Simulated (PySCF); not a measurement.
PBE against PBE0 for molecules with a metal or metalloid centre: HOMO–LUMO gap of the Kohn–Sham levels.

Values in eV, from PySCF. Where two bases are given, the first is that of PBE. PBE0 is a level with its own limits.

| system | basis | PBE | PBE0 | PBE − PBE0 |
|---|---|---|---|---|
| B(Me)(Vi)(NH2) singlet | def2-TZVP | 4.81 | 6.95 | -2.14 |
| Ga(H)(Et)2 singlet | def2-TZVP | 3.94 | 5.90 | -1.96 |
| Ga(H)(OH)2(OH2) singlet | def2-TZVP | 5.93 | 8.50 | -2.57 |
| Ga(H)(Me)2(SH2) singlet | def2-TZVP | 4.67 | 6.90 | -2.23 |
| [CH3][Ge]([CH3])([CH3])[SiH2]Cl singlet | def2-SVP | 5.65 | 7.66 | -2.01 |
| C[SiH2]C#C[SiH](C)C singlet | def2-SVP | 5.53 | 7.63 | -2.10 |
| Be(SiH3)(GeH3) singlet | def2-TZVP | 3.80 | 5.64 | -1.84 |
| Te(Me)(Et) singlet | def2-TZVP | 3.42 | 5.26 | -1.85 |
| Si(Cl)2(OH)(SeH) singlet | def2-TZVP | 5.05 | 7.18 | -2.13 |
| CO[Si](OC)(OC)S[SiH3] singlet | def2-SVP | 5.59 | 7.75 | -2.16 |
| Al(Cl)3(NH3) singlet | def2-TZVP | 5.74 | 7.98 | -2.24 |
| Be(F)(SiMe3) singlet | def2-TZVP | 5.12 | 7.05 | -1.93 |
| N[SiH2]CC[SiH2]N singlet | def2-SVP | 5.61 | 7.89 | -2.28 |
| Cd(NH2)(OSiH3) singlet | def2-TZVP | 3.82 | 6.01 | -2.19 |
| OB(O)[O][Ge]([Cl])([Cl])[Cl] singlet | def2-TZVP | 4.71 | 7.42 | -2.71 |
| Ge(H)(Et)(Vi)2 singlet | def2-SVP | 5.19 | 7.35 | -2.16 |
| Al(H)(Me)(iPr) singlet | def2-TZVP | 3.94 | 5.91 | -1.97 |
| Cd(iPr)(SH) singlet | def2-TZVP | 4.23 | 6.20 | -1.97 |
| Te(I)2 singlet | def2-TZVP | 1.37 | 3.11 | -1.74 |
| In(H)2(OEt) singlet | def2-TZVP | 3.63 | 5.67 | -2.03 |
| C[Si](C)(C)C#C[Si](F)(F)F singlet | def2-SVP | 5.55 | 7.69 | -2.14 |
| In(Me)3(NH3) singlet | def2-SVP | 4.74 | 6.78 | -2.04 |
| Ge(Cl)2(Br)(Et) singlet | def2-TZVP | 5.00 | 7.26 | -2.26 |
| B(F)(Br)(Vi) singlet | def2-TZVP | 4.35 | 6.44 | -2.09 |

The mean difference from PBE0 is -2.11 eV (median -2.11) and the mean absolute one 2.11 eV (median 2.11); PBE lies above in 0 and below in 24 of 24 cases. It is closest for Te(I)2 singlet (-1.74), Be(SiH3)(GeH3) singlet (-1.84), Te(Me)(Et) singlet (-1.85) and furthest off for OB(O)[O][Ge]([Cl])([Cl])[Cl] singlet (-2.71), Ga(H)(OH)2(OH2) singlet (-2.57), N[SiH2]CC[SiH2]N singlet (-2.28).
